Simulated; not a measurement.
Program: an electronic-structure code.

The input (input.yaml):

```yaml
crystal:
  periodic: [false, false, false]
  atoms:
    - { symbol: Ti, position_ang: [-0.074406, 0.062566, 0.045232] }
    - { symbol: F, position_ang: [0.096818, 0.137336, 1.845003] }
    - { symbol: "N", position_ang: [1.711621, -0.002375, -0.552676] }
    - { symbol: H, position_ang: [2.059388, -0.509453, -1.3723] }
    - { symbol: H, position_ang: [2.493946, 0.457257, -0.071315] }
    - { symbol: "N", position_ang: [-0.766798, 1.549609, -0.87477] }
    - { symbol: H, position_ang: [-1.68559, 1.903119, -0.58445] }
    - { symbol: H, position_ang: [-0.295238, 2.192811, -1.515553] }
    - { symbol: "N", position_ang: [-0.86389, -1.566578, -0.647175] }
    - { symbol: H, position_ang: [-0.492241, -2.495037, -0.41138] }
    - { symbol: H, position_ang: [-1.395408, -1.628525, -1.522531] }
    - { symbol: O, position_ang: [-2.446544, 0.085649, 0.931427] }
    - { symbol: H, position_ang: [-2.280363, -0.805436, 0.522379] }
    - { symbol: H, position_ang: [-2.071197, -0.010643, 1.82991] }
basis:
  gaussian: { orbitals: def2-SVP }
hamiltonian:
  xc: pbe
neb:
  order_check: false
  images: 5
  f_tol: 0.03
  max_iterations: 3
  final_atoms:
    - { symbol: Ti, position_ang: [-0.48428538, -0.12110797, -0.22286545] }
    - { symbol: F, position_ang: [0.04098141, 1.19297548, 1.93095521] }
    - { symbol: "N", position_ang: [1.39229386, -0.20928022, -0.11518699] }
    - { symbol: H, position_ang: [2.05715491, -0.77691484, -0.64649968] }
    - { symbol: H, position_ang: [1.83207425, 0.23160715, 0.70142705] }
    - { symbol: "N", position_ang: [-1.01479564, 1.43289181, -1.15123903] }
    - { symbol: H, position_ang: [-1.9797111, 1.78549652, -1.1628235] }
    - { symbol: H, position_ang: [-0.38452044, 2.16048064, -1.50461271] }
    - { symbol: "N", position_ang: [-0.93432564, -1.48930989, -1.44083338] }
    - { symbol: H, position_ang: [-0.80793951, -2.49009987, -1.24818474] }
    - { symbol: H, position_ang: [-1.26058979, -1.35563627, -2.40244037] }
    - { symbol: O, position_ang: [-1.45769975, -0.54359894, 1.36554226] }
    - { symbol: H, position_ang: [-2.31940914, -0.97299122, 1.48387324] }
    - { symbol: H, position_ang: [-0.68913006, 0.5257876, 2.03468909] }
  initial_path:
    images:
      - { positions_ang: [[-0.074406, 0.062566, 0.045232], [0.096818, 0.137336, 1.845003], [1.711621, -0.002375, -0.552676], [2.059388, -0.509453, -1.3723], [2.493946, 0.457257, -0.071315], [-0.766798, 1.549609, -0.87477], [-1.68559, 1.903119, -0.58445], [-0.295238, 2.192811, -1.515553], [-0.86389, -1.566578, -0.647175], [-0.492241, -2.495037, -0.41138], [-1.395408, -1.628525, -1.522531], [-2.446544, 0.085649, 0.931427], [-2.280363, -0.805436, 0.522379], [-2.071197, -0.010643, 1.82991]] }
      - { positions_ang: [[-0.05019473, 0.04215152, 0.03150965], [0.05672192, 0.09514417, 1.95798084], [1.7902666, -0.00124611, -0.58930761], [2.18917473, -0.64532841, -1.19297259], [2.47904051, 0.61115225, -0.32546389], [-0.83367326, 1.59240839, -0.81612892], [-1.78525513, 1.80880851, -0.72011257], [-0.34598161, 2.32824231, -1.26642311], [-0.89691564, -1.60570473, -0.65953216], [-0.82941277, -2.4293764, -0.27773025], [-1.2359355, -1.73153821, -1.58580449], [-2.33614041, 0.05758915, 0.84864051], [-2.40490324, -0.74743871, 0.38459016], [-1.80669348, -0.00456372, 1.83255544]] }
      - { positions_ang: [[-0.02598345, 0.02173704, 0.01778729], [0.01662584, 0.05295233, 2.07095868], [1.86891221, -0.00011721, -0.62593922], [2.31896146, -0.78120382, -1.01364518], [2.46413502, 0.7650475, -0.57961279], [-0.90054851, 1.63520778, -0.75748783], [-1.88492026, 1.71449801, -0.85577515], [-0.39672523, 2.46367361, -1.01729322], [-0.92994128, -1.64483145, -0.67188932], [-1.16658454, -2.3637158, -0.14408051], [-1.07646299, -1.83455142, -1.64907798], [-2.22573683, 0.02952929, 0.76585401], [-2.52944347, -0.68944141, 0.24680132], [-1.54218996, 0.00151555, 1.83520088]] }
      - { positions_ang: [[-0.00177218, 0.00132256, 0.00406494], [-0.02347025, 0.0107605, 2.18393652], [1.94755781, 0.00101168, -0.66257083], [2.4487482, -0.91707923, -0.83431776], [2.44922954, 0.91894275, -0.83376168], [-0.96742377, 1.67800717, -0.69884675], [-1.98458539, 1.62018752, -0.99143772], [-0.44746884, 2.59910492, -0.76816333], [-0.96296691, -1.68395818, -0.68424647], [-1.50375631, -2.29805521, -0.01043076], [-0.91699049, -1.93756463, -1.71235148], [-2.11533324, 0.00146944, 0.68306752], [-2.65398371, -0.63144412, 0.10901248], [-1.27768645, 0.00759483, 1.83784633]] }
      - { positions_ang: [[-0.16260991, -0.03948761, -0.07157852], [-0.00198636, 0.40483216, 2.09960942], [1.76246983, -0.06908562, -0.48010955], [2.3182171, -0.87035776, -0.77171173], [2.24351111, 0.68983089, -0.3220321], [-0.98321439, 1.59630205, -0.84964418], [-1.98296062, 1.67529052, -1.04856631], [-0.42648604, 2.45289683, -1.01364646], [-0.95341982, -1.61907542, -0.93644211], [-1.27181738, -2.36207009, -0.42301542], [-1.03152359, -1.74358851, -1.94238111], [-1.89612208, -0.18022002, 0.9105591], [-2.54245885, -0.74529315, 0.5672994], [-1.08150098, 0.18032575, 1.90346058]] }
      - { positions_ang: [[-0.32344765, -0.08029779, -0.14722198], [0.01949752, 0.79890382, 2.01528232], [1.57738184, -0.13918292, -0.29764827], [2.18768601, -0.8236363, -0.70910571], [2.03779268, 0.46071902, 0.18969747], [-0.99900501, 1.51459693, -1.0004416], [-1.98133586, 1.73039352, -1.1056949], [-0.40550324, 2.30668873, -1.25912958], [-0.94387273, -1.55419266, -1.18863774], [-1.03987844, -2.42608498, -0.83560008], [-1.14605669, -1.54961239, -2.17241074], [-1.67691092, -0.36190948, 1.13805068], [-2.430934, -0.85914218, 1.02558632], [-0.88531552, 0.35305668, 1.96907483]] }
      - { positions_ang: [[-0.48428538, -0.12110797, -0.22286545], [0.04098141, 1.19297548, 1.93095521], [1.39229386, -0.20928022, -0.11518699], [2.05715491, -0.77691484, -0.64649968], [1.83207425, 0.23160715, 0.70142705], [-1.01479564, 1.43289181, -1.15123903], [-1.9797111, 1.78549652, -1.1628235], [-0.38452044, 2.16048064, -1.50461271], [-0.93432564, -1.48930989, -1.44083338], [-0.80793951, -2.49009987, -1.24818474], [-1.26058979, -1.35563627, -2.40244037], [-1.45769975, -0.54359894, 1.36554226], [-2.31940914, -0.97299122, 1.48387324], [-0.68913006, 0.5257876, 2.03468909]] }
  n_images: 5
```

Command:

```bash
$ dft run input.yaml --threads 4 --pin off --max-ram 5120MiB --backend cpu --events-out ev --progress --plain --runs-dir out
```

What happens when this is run?

The input was rejected before any iteration.

```
Error: YAML parse error: error: line 51 column 3: unknown field `n_images`, expected one of images, spring, climbing, order_check, relax_end_points, f_tol, exx_force_gate, max_iterations, max_displacement, density_extrapolation, optimiser, initial_path, freeze_fraction, magnetization_jump, magnetization_bend, levels_near_fermi, parallel_images, constraints, final_atoms
  --> <input>:51:3
   |
49 |       - { positions_ang: [[-0.32344765, -0.08029779, -0.14722198], …
50 |       - { positions_ang: [[-0.48428538, -0.12110797, -0.22286545], …
51 |   n_images: 5
   |   ^ unknown field `n_images`, expected one of images, spring, climbing, order_check, relax_end_points, f_tol, exx_force_gate, max_iterations, max_displacement, density_extrapolation, optimiser, initial_path, freeze_fraction, magnetization_jump, magnetization_bend, levels_near_fermi, parallel_images, constraints, final_atoms
```

Timing: the PBE/def2-SVP path search behind this (14 atoms in its input) lasted 0.02 s of wall time on 4 threads of Arm Neoverse V1. The host was shared, and the program was a development build.
